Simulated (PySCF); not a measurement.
**Substituent effects on chemical shifts**

Parent skeleton `[CH2:1]=[CH:2][CH2:3][SiH2:4][SiH2:5][SiH2:6][Cl:7]`; one hydrogen on atom 2 is replaced by X. Hydrogens on one atom are averaged.

- NMR shieldings at PBE0/pcSseg-1/GIAO
- structure optimised with GFN2-xTB
- run in PySCF
- a single conformation, rapidly exchanging positions averaged, gas phase, non-relativistic

Shifts are taken against calculated references (same method and geometry level): 13C and 29Si and 1H vs TMS; 35Cl vs HCl.

Parent (X = H): C1 120.5, C2 144.9, C3 22.7, Si4 -65.3, Si5 -128.3, Si6 -25.9, Cl7 -96.8, H(C1) 5.32, H(C3) 2.01 ppm. Effects are Δδ = δ(X) − δ(H), positive for deshielding.

Q: Give Δδ (ppm) for X = CN, Cl, ethynyl, F, CH3.

A: 
```csv
X,SMILES,C1,C2,C3,Si4,Si5,Si6,Cl7,H(C1),H(C3)
CN,C=C(C#N)C[SiH2][SiH2][SiH2]Cl,+15.6,-15.3,+0.9,+2.6,+2.8,+2.4,+1.5,+0.72,+0.37
Cl,C=C(Cl)C[SiH2][SiH2][SiH2]Cl,-4.6,+11.0,+4.3,+1.2,+5.3,+3.5,-2.8,-0.01,+0.43
ethynyl,C#CC(=C)C[SiH2][SiH2][SiH2]Cl,+9.8,-8.0,+2.0,-2.4,+5.8,+0.7,+9.9,+0.34,-0.05
F,C=C(F)C[SiH2][SiH2][SiH2]Cl,-26.5,+32.4,-3.3,-3.3,+10.2,-6.3,+11.6,-0.78,-0.11
CH3,C=C(C)C[SiH2][SiH2][SiH2]Cl,-4.9,+8.4,+1.6,-4.7,+4.5,-1.8,-2.0,-0.36,-0.29
```

Q: Which position responds most, and to which substituents?

A: C2: from -15.3 ppm with CN to +32.4 ppm with F.

Run times: 6 timed runs behind this (PBE0/pcSseg-1 NMR shielding; inputs of 18 to 21 atoms) took 75 s to 1.9 min of wall time each (median 95 s), on one thread of Arm Neoverse N1. The hosts were shared with other jobs, which can slow a run.
